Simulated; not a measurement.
Reaction (redistribution): `C[O][In]([Cl])[Br]` + `C[O][GaH][CH3]` → `[CH3][In]([Cl])[Br]` + `C[O][GaH][O]C`

Gas-phase electronic energies from the program, PBE0-D4/def2-TZVP geometries. CBS: MP2 limit from def2 TZ/QZ plus the TZ coupled-cluster correction, frozen cores. Functionals use def2-TZVPP. B3LYP here is the variant with VWN-RPA as its local correlation; programs differ in this. Elements past krypton have def2 core potentials. For Br, Ga, In outer-core shells are correlated without core-valence functions, which leaves a few kJ/mol of doubt a bond. Scalar relativity is left out up to krypton. One conformer a species, not always the lowest.

(1) Is it downhill or uphill in electronic energy at CCSD(T)/CBS, and by how much? (Estimate.)

(2) What do these levels give: BLYP-D4, B3LYP-D4, B2PLYP, revPBE, BLYP, r2SCANh, BHLYP, CCSD(T)/def2-SVP, CCSD(T)/def2-TZVPP, MP2/def2-QZVPP, HF/CBS(def2), MP2/CBS(def2)? (Best estimate.)

Largest T1 diagnostic among the species: 0.014.

Answers

(1) Computed: Downhill: ΔE = -43.5 kJ/mol.

(2) Computed: BLYP-D4 -44.3, B3LYP-D4 -48.3, B2PLYP -50.2, revPBE -44.0, BLYP -46.1, r2SCANh -48.9, BHLYP -53.4, CCSD(T)/def2-SVP -51.1, CCSD(T)/def2-TZVPP -50.6, MP2/def2-QZVPP -49.9, HF/CBS(def2) -56.0, MP2/CBS(def2) -47.0 kJ/mol.

At CCSD(T), def2-SVP lies −7.6 kJ/mol from the extrapolated value and def2-TZVPP −7.1 kJ/mol. From r2SCAN to r2SCAN0 (25 % exact exchange), in def2-TZVPP and without D4, ΔE moves by −4.1 kJ/mol.

Wall times of runs on species here (7 to 12 atoms): BLYP-D4/def2-TZVPP single point (4 runs), 2.1 to 8.1 s each on 2 to 4 threads; CCSD(T)/def2-TZVPP single point (4 runs), 9.5 s to 6.3 min each on 2 to 4 threads, plus one NVIDIA H100 GPU for one of the runs. They ran on AMD EPYC 7R13 or Arm Neoverse V2 (where recorded). Some hosts and some GPUs were shared with other jobs. The program was a development build.
